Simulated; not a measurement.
Reactions of F2H2O2Zr (`[OH][Zr]([OH])([F])[F]`).

Isolated molecules relaxed with PBE0-D4/def2-TZVP; ΔE leaves out vibrations. CBS: MP2 limit from def2 TZ/QZ plus the TZ coupled-cluster correction, frozen cores. This one scheme is used for every species. Double bonds are as drawn, so ΔE can hold a change between cis and trans. Functionals use def2-TZVPP. Elements past krypton have def2 core potentials. For Cd, Se, Zr outer-core shells are correlated without core-valence functions, which leaves a few kJ/mol of doubt a bond. Scalar relativity is left out up to krypton. Each species was taken in one conformer, which may not be the lowest.

```json
{"reaction": "`[OH][Zr]([OH])([F])[F]` + `FB(F)[SeH]` → `[OH][Zr]([F])([F])[SeH]` + `OB(F)F`", "r2SCAN-D4 (kJ/mol)": "-48", "PBE-D4 (kJ/mol)": "-43", "MP2/CBS(def2) (kJ/mol)": "-45"}
{"reaction": "`[OH][Zr]([OH])([F])[F]` + H₂Se → `[OH][Zr]([OH])([F])[SeH]` + H–F", "r2SCAN-D4 (kJ/mol)": "80", "PBE-D4 (kJ/mol)": "76", "MP2/CBS(def2) (kJ/mol)": "62"}
{"reaction": "`[OH][Zr]([OH])([F])[F]` + H₂O → `[OH][Zr]([OH])([OH])[F]` + H–F", "r2SCAN-D4 (kJ/mol)": "59", "PBE-D4 (kJ/mol)": "58", "MP2/CBS(def2) (kJ/mol)": "47"}
{"reaction": "`[OH][Zr]([OH])([F])[F]` + `CO/C=C\\[SeH]` → `[OH][Zr]([OH])([F])[SeH]` + `CO/C=C/F`", "r2SCAN-D4 (kJ/mol)": "123", "PBE-D4 (kJ/mol)": "122", "MP2/CBS(def2) (kJ/mol)": "135"}
{"reaction": "`[OH][Zr]([OH])([F])[F]` + `CBCC` → `[CH3][Zr]([OH])([F])[F]` + `CBCO`", "r2SCAN-D4 (kJ/mol)": "219", "PBE-D4 (kJ/mol)": "211", "MP2/CBS(def2) (kJ/mol)": "233"}
{"reaction": "`[OH][Zr]([OH])([F])[F]` + `C[CH2][Cd][F]` → `[OH][Zr]([F])([F])[F]` + `C[CH2][Cd][OH]`", "r2SCAN-D4 (kJ/mol)": "-8", "PBE-D4 (kJ/mol)": "-10", "MP2/CBS(def2) (kJ/mol)": "-7"}
```

Q: Give the CCSD(T)/CBS values in the same order. (An estimate is asked.)

A: Computed: -47, 68, 50, 126, 223, -5 kJ/mol.

Largest T1 diagnostic: 0.017, for `[OH][Zr]([F])([F])[F]`.

Wall times of runs on species here (2 to 13 atoms): PBE-D4/def2-TZVPP single point (17 runs), 0.2 to 5.5 s each on 2 to 4 threads; CCSD(T)/def2-TZVPP single point (17 runs), 0.25 s to 7.6 min each on 2 to 4 threads, plus one NVIDIA H100 GPU for 2 of the runs. They ran on various AMD EPYC, Arm Neoverse and Intel Xeon processors (where recorded). Some hosts and some GPUs were shared, so the times are rough. The program was a development build.
